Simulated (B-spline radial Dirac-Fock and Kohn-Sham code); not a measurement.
These are calculated numbers from a radial atomic solver; the model is configuration-average Dirac-Fock orbitals.

**Question.** This computed X-ray form factor belongs to an atom or ion in its tabulated ground configuration. Which?

| sin θ/λ (Å⁻¹) | f₀ |
| --- | --- |
| 0.06 | 13.995 |
| 0.07 | 13.993 |
| 0.11 | 13.984 |
| 0.14 | 13.974 |
| 0.21 | 13.941 |
| 0.32 | 13.863 |
| 1.69 | 10.993 |
| 2.58 | 8.694 |
| 3.92 | 6.331 |

**Answer.** Ir⁶³⁺, with 14 electrons in [Ne] 3s2 3p2. f₀ tends to the number of electrons as s goes to zero, which the first rows give only roughly, and the rate of fall reflects the nuclear charge, 77.

**Question.** This computed X-ray form factor belongs to an atom or ion in its tabulated ground configuration. Which?

```
sin θ/λ (Å⁻¹)      f₀
          0.3  43.267
         0.35  41.304
          0.6  31.500
          0.9  22.986
          1.1  19.462
          1.6  14.541
          1.8  13.083
            5   3.891
            6   3.053
```

**Answer.** Gd¹⁴⁺, with 50 electrons in [Kr] 4d10 4f2 5s2. f₀ tends to the number of electrons as s goes to zero, which the first rows give only roughly, and the rate of fall reflects the nuclear charge, 64.

**Question.** This computed X-ray form factor belongs to an atom or ion in its tabulated ground configuration. Which?

```tsv
sin θ/λ (Å⁻¹)	f₀
0.05	17.998
0.2	17.961
0.35	17.882
0.45	17.805
0.6	17.656
0.8	17.395
1	17.070
1.8	15.259
4	9.499
```

**Answer.** Mt⁹¹⁺, with 18 electrons in [Ne] 3s2 3p6. f₀ tends to the number of electrons as s goes to zero, which the first rows give only roughly, and the rate of fall reflects the nuclear charge, 109.

**Question.** This computed X-ray form factor belongs to an atom or ion in its tabulated ground configuration. Which?

```
sin θ/λ (Å⁻¹)     f₀
          0.1  5.985
         0.25  5.906
          0.3  5.865
          0.4  5.763
          0.6  5.487
          0.9  4.936
          1.2  4.302
            2  2.767
            5  1.149
```

**Answer.** Cu²³⁺, with 6 electrons in [He] 2s2 2p2. f₀ tends to the number of electrons as s goes to zero, which the first rows give only roughly, and the rate of fall reflects the nuclear charge, 29.

**Question.** This computed X-ray form factor belongs to an atom or ion in its tabulated ground configuration. Which?

```csv
sin θ/λ (Å⁻¹),f₀
0.1,81.666
0.2,73.034
0.3,64.996
0.35,61.488
0.7,42.890
1.2,27.925
1.4,23.844
2.5,13.543
4,7.870
```

**Answer.** Fr, with 87 electrons in [Rn] 7s1. f₀ tends to the number of electrons as s goes to zero, which the first rows give only roughly, and the rate of fall reflects the nuclear charge, 87.
